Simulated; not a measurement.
All-electron atom: Hf in [Xe] 4f14 5d2 6s2. Calculated with a radial shooting solver on a logarithmic mesh with Libxc functionals: scalar-relativistic Kohn-Sham, BLYP, spin-polarised, spherical densities, finite nucleus; open shells are filled with parallel spins first (spin-orbit coupling, left out, can overturn this in heavy ions); Fermi nuclear charge, rms radius 5.347 fm.

Normalised radial functions P(r) = r R(r), r in bohr:

r	4f up	6s down	5d down
0.001757	0.0000	0.0255	0.0000
0.002381	0.0000	0.0313	0.0000
0.003253	0.0000	0.0379	0.0001
0.004444	0.0000	0.0444	0.0002
0.006023	0.0000	0.0496	0.0004
0.008228	0.0000	0.0517	0.0010
0.01115	0.0001	0.0479	0.0021
0.01523	0.0003	0.0346	0.0048
0.02081	0.0010	0.0091	0.0104
0.02821	0.0029	-0.0261	0.0213
0.03853	0.0083	-0.0634	0.0417
0.05222	0.0222	-0.0810	0.0743
0.07135	0.0570	-0.0548	0.1196
0.09747	0.1345	0.0220	0.1626
0.1321	0.2804	0.1016	0.1685
0.1805	0.5240	0.0995	0.0944
0.2446	0.8300	-0.0227	-0.0619
0.3341	1.1152	-0.1574	-0.2258
0.4565	1.2306	-0.1125	-0.2487
0.6186	1.1186	0.1065	-0.0677
0.8452	0.8469	0.2717	0.2413
1.145	0.5476	0.1708	0.5087
1.565	0.2943	-0.1575	0.6361
2.138	0.1305	-0.4779	0.6078
2.897	0.0475	-0.5976	0.4886
3.958	0.0126	-0.4994	0.3349
5.364	0.0023	-0.2960	0.1957
7.329	0.0002	-0.1161	0.0899
10.01	0.0000	-0.0278	0.0305

4f up: eigenvalue -16.485 eV, 0 radial nodes, <r> = 0.680 bohr, 90 % of the charge inside 1.15 bohr. 6s down: eigenvalue -4.583 eV, 5 radial nodes at r = 0.0227, 0.0903, 0.234, 0.541, 1.37 bohr, <r> = 3.52 bohr, 90 % of the charge inside 5.28 bohr. 5d down (empty): eigenvalue -2.009 eV, 2 radial nodes at r = 0.220, 0.666 bohr, <r> = 2.62 bohr, 90 % of the charge inside 4.44 bohr.

Run time: the calculation behind this needed 0.4 s of wall time on one thread (processor not recorded).
